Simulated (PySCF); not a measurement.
Ga(H)(Cl)2(SH2) (Cl₂GaH₃S), SMILES S.[Cl][GaH][Cl] (of its parts, which are bonded in the computed structure), neutral, multiplicity 1.

The structure is a stationary point at r2SCAN-D4/def2-SVP. The structure was generated by enumeration; whether it is a known compound was not checked.

Two levels are set side by side: TDA-PBE/def2-SVPD (PySCF) and TDA-M06-2X/def2-SVPD (PySCF). Vertical, same geometry. The lowest singlet is HOMO−1→LUMO 99 % with PBE and HOMO→LUMO+1 53 %, HOMO−2→LUMO+1 24 %, HOMO−5→LUMO+1 16 % with the other functional; states are paired by order. Differences are taken from unrounded values.

| quantity | TDA-M06-2X |
|---|---|
| lowest singlet excitation (eV) | 6.55 |
| lowest triplet excitation (TDA) (eV) | 6.25 |
| first bright state (f over 0.05) (eV) | 7.35 |
| its oscillator strength | 0.09 |

Problem. What does TDA-PBE give, and how far is it from TDA-M06-2X? (The exact figures need the calculation; the answer reports its results.)

Solution. 
```
quantity                               TDA-PBE  TDA-PBE minus TDA-M06-2X
-------------------------------------  -------  ------------------------
lowest singlet excitation (eV)            5.54                     -1.01
lowest triplet excitation (TDA) (eV)      5.42                     -0.83
first bright state (f over 0.05) (eV)     6.08                     -1.26
its oscillator strength                   0.07                     -0.02
```

Functionals without exact exchange tend to place singlet excitations lower, as here. Differences between two approximate levels are no errors against the true value.

Rough cost on one machine, each run with all the roots and properties that it gave: TDA-M06-2X against TDA-PBE about 10 times.
